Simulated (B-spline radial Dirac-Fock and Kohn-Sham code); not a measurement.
# Scattering functions of Lr⁶⁰⁺

System: lawrencium as Lr⁶⁰⁺, configuration [Kr] 4d7.

Input of the calculation (task.json; shells as n, l, electrons):

```json
{"items": [{
  "Z": 103,
  "q": 60,
  "cfg": [[1, 0, 2], [2, 0, 2], [2, 1, 6], [3, 0, 2], [3, 1, 6], [3, 2, 10], [4, 0, 2], [4, 1, 6], [4, 2, 7]],
  "A": 266,
  "rrms": 5.9465,
  "do": ["scatter"],
  "s": [0.0, 0.05, 0.1, 0.15, 0.2, 0.25, 0.3, 0.35, 0.4, 0.45, 0.5, 0.6, 0.7, 0.8, 0.9, 1.0, 1.1, 1.2, 1.4, 1.6, 1.8, 2.0, 2.5, 3.0, 3.5, 4.0, 5.0, 6.0],
  "pz": [0, 0.1, 0.2, 0.3, 0.4, 0.5, 0.6, 0.8, 1.0, 1.2, 1.4, 1.6, 1.8, 2.0, 2.5, 3.0, 4.0, 5.0, 7.0, 10.0, 15.0, 20.0, 30.0, 40.0, 60.0, 100.0],
  "hv_scatter": [1000, 8047.8, 10000, 17479.3, 30000, 50000, 100000, 200000]
}]}
```

Run with: `python xray_run.py task.json out`

Level of theory: relativistic Hartree-Fock (Dirac-Fock) wave functions, averaged over the configuration; a B-spline atomic structure program. f₀ is the Fourier transform of the spherical electron density, S the Waller-Hartree incoherent function, and s = sin θ/λ. The electron scattering factor follows from the Mott-Bethe formula f_e = 0.023934 Å⁻¹·(Z − f₀)/s².

```tsv
s (Å⁻¹)	f₀	S	f_e (Å)
0	43.000	0.000	–
0.05	42.972	0.024	574.684
0.1	42.888	0.096	143.871
0.15	42.749	0.214	64.091
0.2	42.556	0.379	36.167
0.25	42.309	0.587	23.241
0.3	42.011	0.838	16.219
0.35	41.663	1.128	11.984
0.4	41.267	1.455	9.234
0.45	40.826	1.817	7.348
0.5	40.343	2.209	5.999
0.6	39.259	3.071	4.238
0.7	38.040	4.017	3.173
0.8	36.713	5.021	2.479
0.9	35.306	6.057	2.000
1	33.845	7.107	1.655
1.1	32.356	8.154	1.397
1.2	30.865	9.186	1.199
1.4	27.958	11.176	0.916
1.6	25.264	13.049	0.727
1.8	22.868	14.806	0.592
2	20.804	16.454	0.492
2.5	16.991	20.121	0.329
3	14.497	23.113	0.235
3.5	12.590	25.490	0.177
4	10.900	27.422	0.138
5	8.053	30.503	0.091
6	6.211	32.903	0.064
```

f₀ starts at the number of electrons, 43, and has fallen to half at s ≈ 1.93 Å⁻¹. The sum of ⟨r²⟩ over the electrons is 1.519 bohr². For an ion f_e diverges as s goes to zero, because of the net charge.
